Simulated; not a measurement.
The structure below was handed to an optimiser as a first guess. [AgCl]+, multiplicity 4.

```xyz
2

Ag    -0.6805    -0.5779    -0.6344
Cl     0.6805     0.5779     0.6344
```
Charge +1, spin multiplicity 4.

Problem. Does this structure survive relaxation with PBE/def2-TZVP with def2 ECPs, unrestricted, and what comes out?

Solution. After 5 energy evaluations the energy has fallen by 0.340 eV and the intended bonds are there. The end point (C∞v): minimum.

Final geometry:
Bond lengths (Å): Ag1–Cl2 2.629.

At this level the state lies 3.98 eV above the end found at multiplicity 2. At the end point <S²> = 3.75. Spin–orbit coupling is left out, which matters for heavy atoms. Bonds are judged by distance (1.2 times the sum of covalent radii, 1.32 for bridging hydrogen, 1.5 where pieces are held stiffly; atoms across a flat four-ring of two O, N, S or halogen bridges, and doubly bridged s-block atoms, are not joined).
